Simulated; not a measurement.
Reactions of CH₈OSSi₂ (`O[SiH2]SC[SiH3]`).

Gas-phase electronic energies from the program, PBE0-D4/def2-TZVP geometries. CCSD(T)/CBS is the MP2 limit (def2-TZVPP, def2-QZVPP) plus CCSD(T) − MP2 in def2-TZVPP, frozen cores. This one scheme is used for every species, atoms too. DFT in def2-TZVPP. B3LYP here is the variant with VWN-RPA as its local correlation; programs differ in this. No spin–orbit coupling; open shells (•) take unrestricted orbitals. Spin–orbit coupling would lower the free atoms: a little for C, O, S, Si. Bonds to Zn are less sure, by a few kJ/mol each and by 10 to 20 or more in all where they break to atoms, as the def2 sets lack core-valence functions. Scalar relativity is left out up to krypton. One conformer a species, not always the lowest.

```json
{"reaction": "`O[SiH2]SC[SiH3]` + `[NH2][ZnH]` → `O[SiH2][NH][ZnH]` + `[SiH3]CS`", "B3LYP-D4 (kJ/mol)": "-24", "CCSD(T)/CBS(def2) (kJ/mol)": "-28"}
{"reaction": "`O[SiH2]SC[SiH3]` → `O[SiH]` + `[SiH3]CS`", "B3LYP-D4 (kJ/mol)": "240", "CCSD(T)/CBS(def2) (kJ/mol)": "248"}
{"reaction": "`O[SiH2]SC[SiH3]` + H₂ → `CS[SiH2]O` + SiH₄", "B3LYP-D4 (kJ/mol)": "-35", "CCSD(T)/CBS(def2) (kJ/mol)": "-31"}
{"reaction": "`O[SiH2]SC[SiH3]` → `C[Si](O)([SiH3])S`", "B3LYP-D4 (kJ/mol)": "-76", "CCSD(T)/CBS(def2) (kJ/mol)": "-72"}
{"reaction": "`O[SiH2]SC[SiH3]` + `[CH3][AlH][OH]` → `[CH3][AlH][O]C[SiH3]` + `O[SiH2]S`", "B3LYP-D4 (kJ/mol)": "44", "CCSD(T)/CBS(def2) (kJ/mol)": "55"}
{"reaction": "`O[SiH2]SC[SiH3]` + `C=CCl` → `O[SiH2]/C=C/Cl` + `[SiH3]CS`", "B3LYP-D4 (kJ/mol)": "52", "CCSD(T)/CBS(def2) (kJ/mol)": "53"}
{"reaction": "`O[SiH2]SC[SiH3]` → C• + 8 H• + O• + S• + 2 Si•", "B3LYP-D4 (kJ/mol)": "4366", "CCSD(T)/CBS(def2) (kJ/mol)": "4394"}
{"reaction": "`O[SiH2]SC[SiH3]` → `CO[SiH]([SiH3])S`", "B3LYP-D4 (kJ/mol)": "20", "CCSD(T)/CBS(def2) (kJ/mol)": "31"}
{"reaction": "`O[SiH2]SC[SiH3]` + `C=CO[Si](O)(O)O` → `O[SiH2]O[Si](O)(O)O` + `C=CSC[SiH3]`", "B3LYP-D4 (kJ/mol)": "-105", "CCSD(T)/CBS(def2) (kJ/mol)": "-110"}
{"reaction": "`O[SiH2]SC[SiH3]` + `CN[SiH2]F` → `CN([SiH2]O)[SiH2]F` + `[SiH3]CS`", "B3LYP-D4 (kJ/mol)": "-9", "CCSD(T)/CBS(def2) (kJ/mol)": "-10"}
```

Largest T1 diagnostic: 0.016, for `O[SiH]`.

Wall-clock times of runs on species here (2 to 14 atoms): PBE0-D4/def2-TZVPP single point (20 runs), 0.05 to 14 s each on 2 to 4 threads, plus one NVIDIA H100 GPU for 3 of the runs; CCSD(T)/def2-QZVPP single point (4 runs), 0.15 to 41 s each on 2 to 4 threads; PBE0-D4/def2-TZVP relaxation (20 runs), 0.15 s to 4.1 min each on 2 to 4 threads, plus one NVIDIA H100 GPU for 3 of the runs; PBE0-D4/def2-TZVP vibrational analysis (12 runs), 0.15 s to 10 min each on 2 to 4 threads, plus one NVIDIA H100 GPU for one of the runs. They ran on various AMD EPYC, Arm Neoverse and Intel Xeon processors (where recorded). Some hosts and some GPUs were shared, so the times are rough. The program was a development build.
